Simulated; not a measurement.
The radium ion Ra2+, configuration [Rn].

All-electron calculation, Dirac Kohn-Sham, Slater X-alpha with alpha = 0.803, spin-unpolarised, spherical densities, finite nucleus; Fermi nuclear charge, rms radius 5.7211 fm. Program: a radial shooting solver on a logarithmic mesh with Libxc functionals.

Energy parts (hartree):
part                   energy
total             -25101.9090
kinetic            30035.3768
electron-nucleus  -64082.2372
Hartree             9451.3274
exchange            -506.3760

Orbitals (lengths in bohr, moments of r in powers of bohr; r(90%) holds 90 % of the orbital's charge):
orbital,occ.,eigenvalue (hartree),r(90%),<1/r>,small-component weight
1s1/2,2,-3823.248,0.0269,113.4,1.15e-01
2s1/2,2,-703.5119,0.0953,28.44,2.69e-02
2p1/2,2,-678.4762,0.0828,28.42,2.70e-02
2p3/2,4,-565.0860,0.0956,21.67,2.32e-02
3s1/2,2,-175.1696,0.232,10.40,9.17e-03
3p1/2,2,-163.5904,0.223,10.32,9.13e-03
3p3/2,4,-137.7459,0.247,8.538,8.02e-03
3d3/2,4,-118.7738,0.222,8.444,7.92e-03
3d5/2,6,-113.3992,0.229,8.069,7.63e-03
4s1/2,2,-43.46494,0.492,4.450,3.27e-03
4p1/2,2,-38.27718,0.496,4.346,3.18e-03
4p3/2,4,-31.67490,0.546,3.730,2.74e-03
4d3/2,4,-23.22848,0.559,3.547,2.54e-03
4d5/2,6,-21.99739,0.574,3.415,2.43e-03
4f5/2,6,-10.91054,0.597,3.130,2.09e-03
4f7/2,8,-10.60236,0.606,3.080,2.05e-03
5s1/2,2,-9.47104,1.03,1.940,9.98e-04
5p1/2,2,-7.52363,1.09,1.828,9.08e-04
5p3/2,4,-6.05781,1.21,1.601,7.65e-04
5d3/2,4,-3.20989,1.42,1.366,5.79e-04
5d5/2,6,-3.00006,1.47,1.317,5.48e-04
6s1/2,2,-1.77417,2.36,0.7970,2.25e-04
6p1/2,2,-1.24706,2.69,0.6976,1.75e-04
6p3/2,4,-1.02417,3.03,0.6103,1.39e-04

The highest occupied level is 6p3/2 at -27.869 eV. For comparison, the ionisation energy in NIST's Atomic Spectra Database is 31 eV (theoretical). In exact Kohn-Sham theory the highest level is minus the ionisation energy, but local and semilocal functionals leave it too shallow, through self-interaction and a potential that decays too fast; potentials with the right tail come closer. Summed over all electrons, <r^2> = 56.42 bohr^2, which gives a Langevin (diamagnetic) susceptibility term of -44.7 x 10^-6 cm^3/mol.

Run time: the calculation behind this needed 0.18 s of wall time on one thread (processor not recorded).
